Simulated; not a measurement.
Species: the thorium ion Th48+. Configuration: [Kr] 4d6. Method: Dirac Kohn-Sham, PBE, spin-unpolarised, spherical densities, point nucleus; open shells fill j = l - 1/2 first; computed with a radial shooting solver on a logarithmic mesh with Libxc functionals.

Spin-orbit splittings of the eigenvalues, e(l+1/2) - e(l-1/2), with zeta = 2 splitting/(2l+1) and mean radii in bohr:

| shell | occ. | splitting (eV) | zeta (eV) | <r> j=l-1/2 | <r> j=l+1/2 |
|---|---|---|---|---|---|
| 2p | 6 | 3436 | 2291 | 0.04744 | 0.05739 |
| 3p | 6 | 804.7 | 536.5 | 0.1417 | 0.1589 |
| 3d | 10 | 165.8 | 66.34 | 0.1371 | 0.1422 |
| 4p | 6 | 255.7 | 170.5 | 0.3031 | 0.3293 |
| 4d | 6 | 52.27 | 20.91 | 0.3170 | 0.3242 |

Cost: the calculation behind this took 0.1 s of wall time on one thread (processor not recorded).
